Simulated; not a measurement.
A set of 12 reactions (ligand exchange), with CCSD(T)/CBS values in kJ/mol:

```csv
reaction,ΔE
`CS[SiH](F)S` + HI → `F[SiH](S)I` + CH₃SH,-19.6
`C=C[SiH](O)I` + HCl → `C=C[SiH](O)Cl` + HI,-12.5
`B[SiH](N)[SiH2]F` + `N=CF` → `BN=CF` + `N[SiH2][SiH2]F`,-127.1
`C[SiH2]O[SiH3]` + NH₃ → `C[SiH2]N` + `O[SiH3]`,68.1
`[SiH3][SiH2][SiH3]` + `[OH][GeH]([F])[SH]` → `[OH][GeH]([F])[S][SiH3]` + `[SiH3][SiH3]`,-55.0
`[CH3][Al]([NH2])[SH]` + H₂S → `[CH3][Al]([SH])[SH]` + NH₃,-26.4
`OBC#CO` + `OBF` → `OBOBF` + `C#CO`,-49.2
`C[SiH2][SnH2][CH3]` + NH₃ → `[CH3][SnH2][SiH2]N` + CH₄,-41.5
`CC[SiH](F)[SiH3]` + `OC=S` → `F[SiH]([SiH3])OC=S` + `CC`,-96.5
`FB(F)[Si](F)(F)F` + CH₃NH₂ → `CNB(F)F` + `F[SiH](F)F`,-157.5
`BO[SiH2]S` + `C[Si](O)(O)O` → `BO[Si](C)(O)O` + `O[SiH2]S`,-2.1
`[CH3][Ge][Br]` + `O[SiH3]` → `[CH3][Ge][O][SiH3]` + HBr,38.6
```

Computed with an electronic-structure code on PBE0-D4/def2-TZVP structures; ΔE is electronic, products minus reactants. CBS: MP2 limit from def2 TZ/QZ plus the TZ coupled-cluster correction, frozen cores. Small cases extrapolate CCSD(T) itself. DFT in def2-TZVPP. B3LYP here is the variant with VWN-RPA as its local correlation; programs differ in this. def2 core potentials past Kr. For Br, Ge, I, Sn outer-core shells are correlated without core-valence functions, which leaves a few kJ/mol of doubt a bond. Scalar relativity is left out up to krypton. Each species was taken in one conformer, which may not be the lowest.

(1) Give the mean, mean absolute and largest difference (level minus CCSD(T)/CBS, kJ/mol) for: r2SCAN-D4, PBE0-D4, ωB97X-V, ωB97M-V, PBE, PBE0, B3LYP, MP2/def2-TZVPP, CCSD/def2-TZVPP, HF/def2-QZVPP, MP2/def2-QZVPP, SCS-MP2/def2-QZVPP, HF/CBS(def2), MP2/CBS(def2). (Best estimate.)

The largest T1 diagnostic in the set is 0.018, for `OC=S` (customary mark 0.02).

CCSD(T)/CBS is a level of theory with its own doubt, and the functionals carry their triple-zeta basis error, so these figures describe this set and don't rank the functionals.

Results:

(1) The program gave:
```tsv
level	mean	mean absolute	largest
r2SCAN-D4	0.3	3.6	-8.7
PBE0-D4	2.7	5.1	9.6
ωB97X-V	0.2	2.4	-6.0
ωB97M-V	-0.9	2.6	-6.8
PBE	3.7	8.0	16.3
PBE0	2.3	5.6	11.3
B3LYP	-1.2	4.9	-16.4
MP2/def2-TZVPP	-1.9	2.8	-8.1
CCSD/def2-TZVPP	-0.4	2.6	-6.7
HF/def2-QZVPP	-5.0	8.7	-15.5
MP2/def2-QZVPP	-2.0	3.0	-8.1
SCS-MP2/def2-QZVPP	-2.5	3.2	-6.9
HF/CBS(def2)	-5.0	8.7	-15.6
MP2/CBS(def2)	-2.0	3.7	-8.9
```

Wall times of runs on species here (2 to 14 atoms): PBE0-D4/def2-TZVPP single point (44 runs), 0.2 to 6.5 s each on 2 to 4 threads, plus one NVIDIA H100 GPU for 2 of the runs; wB97X-V/def2-TZVPP single point (44 runs), 0.45 to 16 s each on 2 to 4 threads, plus one NVIDIA H100 GPU for 2 of the runs; CCSD(T)/def2-QZVPP single point (15 runs), 0.95 s to 5.7 min each on 2 to 4 threads, plus one NVIDIA H100 GPU for 3 of the runs; PBE0-D4/def2-TZVP vibrational analysis (38 runs), 1.5 s to 7.9 min each on 2 to 4 threads. They ran on various AMD EPYC, Arm Neoverse and Intel Xeon processors (where recorded). Some hosts and some GPUs were shared, so the times are rough. The program was a development build.
